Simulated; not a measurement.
Saddle point of C$_{2}$H$_{8}$AlN, singlet (C₂H₈AlN ([CH3][NH][AlH][CH3]) → CH₃Al ([CH2][AlH]) + CH₅N ([CH3][NH2]) (still joined by a long Al–N bond); bonds formed: N2–H5; bonds broken: C4–H5; bonds weakened to dative contacts: Al1–N2), PBE0-D4/def2-TZVP structure:

```csv
atom,x (Å),y (Å),z (Å)
Al1,-1.1571,0.1922,0.8774
N2,0.5391,-0.5284,0.2678
C3,0.5898,-1.2608,-0.9905
C4,-0.4482,1.8785,0.5819
H5,0.4495,0.7131,0.0412
H6,-2.4104,-0.7779,0.8684
H7,1.2649,-0.8309,0.9053
H8,-0.0721,-0.7698,-1.7116
H9,1.5965,-1.2597,-1.4172
H10,0.2546,-2.2962,-0.8869
H11,-1.0085,2.7559,0.2623
H12,0.4019,2.1842,1.2018
```

Energies are electronic, without zero-point energy. Barriers and step energies count from the start structure reached by relaxing down the imaginary mode; all methods use the PBE0-D4 structures, on which another method's saddle can fall below an end. Program: an electronic-structure code. Basis: def2-TZVPP, with def2-QZVPP for the basis limit. Cores are frozen in the correlated methods. B3LYP uses VWN-RPA correlation. Extrapolation: Hartree–Fock as exp(−7.88 √X), correlation as X^−2.97.

| method | barrier (kcal/mol) | step energy (kcal/mol) |
| --- | --- | --- |
| SPW92 | 58.79 | 49.14 |
| PBE-D4 | ? | 49.83 |
| BLYP-D4 | ? | 50.50 |
| r2SCAN-D4 | 67.45 | 52.04 |
| B97M-V | 71.07 | 52.74 |
| PBE0-D4 | 68.06 | 52.37 |
| B3LYP-D4 | 70.23 | 52.64 |
| r2SCAN0-D4 | 70.55 | 53.67 |
| BHLYP-D4 | 75.90 | 55.33 |
| CAM-B3LYP-D4 | ? | 54.70 |
| wB97X-V | 73.04 | 55.10 |
| wB97M-V | 71.28 | 53.39 |
| B2PLYP | 71.46 | 53.04 |
| PBE-QIDH | 71.38 | 53.99 |
| RPA on PBE | 70.67 | 50.78 |
| HF | 86.00 | 58.00 |
| MP2 | 70.49 | 53.20 |
| CCSD | 74.43 | 53.24 |
| CCSD(T) | 71.55 | 51.66 |

Fill in the withheld barriers. (Judge from chemistry; the value comes from the calculation.)

The calculation gives: CAM-B3LYP-D4 72.58; PBE-D4 63.31; BLYP-D4 66.50 kcal/mol. Each is the energy of the saddle less that of the start structure, by the same method.

For comparison, the barrier by CCSD(T) at an estimated basis limit (MP2 extrapolated from triple and quadruple zeta, plus CCSD(T) − MP2 in triple zeta) is 71.18 kcal/mol.

The T1 diagnostic stays at or below 0.015. The restricted Hartree–Fock reference is unstable towards an unrestricted one at one or more of these structures.

Labels in which every atom is bracketed show which atoms are joined, not bond orders.

For scale, one of the runs: CCSD(T)/def2-TZVPP, 247 basis functions, launched by `dft run in.yaml --threads 4 --pin off --events-out ev --progress --plain --max-ram 9574MiB`. Time: 110 s of wall clock on 4 CPU threads of an Intel Xeon; the host was shared. Peak host memory: 5 GiB.
